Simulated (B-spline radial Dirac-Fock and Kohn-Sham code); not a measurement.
Internal conversion coefficients of Rf at 10 keV

Z = 104 (rutherfordium), transition energy 10 keV. These are calculated numbers from an atomic code on a B-spline grid; the model is a Dirac-Hartree-Slater potential of the neutral atom with a Latter tail (no hole, which puts coefficients of high multipoles low close above an edge), finite nucleus with surface currents. The K shell is not open to conversion at this energy. Subshells that would emit electrons below 1 keV are left out.

Input of the calculation (task.json; shells as n, l, electrons):

```json
{"items": [{
  "Z": 104,
  "q": 0,
  "cfg": [[1, 0, 2], [2, 0, 2], [2, 1, 6], [3, 0, 2], [3, 1, 6], [3, 2, 10], [4, 0, 2], [4, 1, 6], [4, 2, 10], [4, 3, 14], [5, 0, 2], [5, 1, 6], [5, 2, 10], [5, 3, 14], [6, 0, 2], [6, 1, 6], [6, 2, 2], [7, 0, 2]],
  "A": 267,
  "rrms": 5.9532,
  "do": "conversion",
  "gamma": [10.0],
  "edges": {"M1": 8160.4, "M2": 7738.15, "M3": 6009.08, "M4": 5335.98, "M5": 5013.52, "N1": 2236.96, "N2": 2034.32, "N3": 1554.25, "N4": 1232.73, "N5": 1149.17, "N6": 724.29, "N7": 700.32, "O1": 534.75, "O2": 447.75, "O3": 318.25, "O4": 190.03, "O5": 170.95, "P1": 82.15}
}]}
```

Run with: `python xray2_run.py task.json out`

| subshell | electron energy (keV) | E1 | E5 | M1 | M2 | M3 |
| --- | --- | --- | --- | --- | --- | --- |
| M1 | 1.84 | 0.554 | 1.85e+07 | 2400 | 1.47e+06 | 2.22e+08 |
| M2 | 2.26 | 1.09 | 1.30e+11 | 384 | 50200 | 2.11e+06 |
| M3 | 3.99 | 3.12 | 1.45e+11 | 9.81 | 1.01e+06 | 2.88e+09 |
| M4 | 4.66 | 3.74 | 2.17e+13 | 1.99 | 21900 | 2.46e+07 |
| M5 | 4.99 | 4.80 | 2.31e+13 | 0.925 | 587 | 9.30e+07 |
| total |  | 18.0 | 8.04e+13 | 3880 | 3.58e+06 | 4.56e+09 |

Problem. For a pure E1 transition, what fraction of decays emits a photon?

Solution. 1/(1 + α) = 0.0525 with the total α = 18.0; the total includes the outer subshells that are not listed.
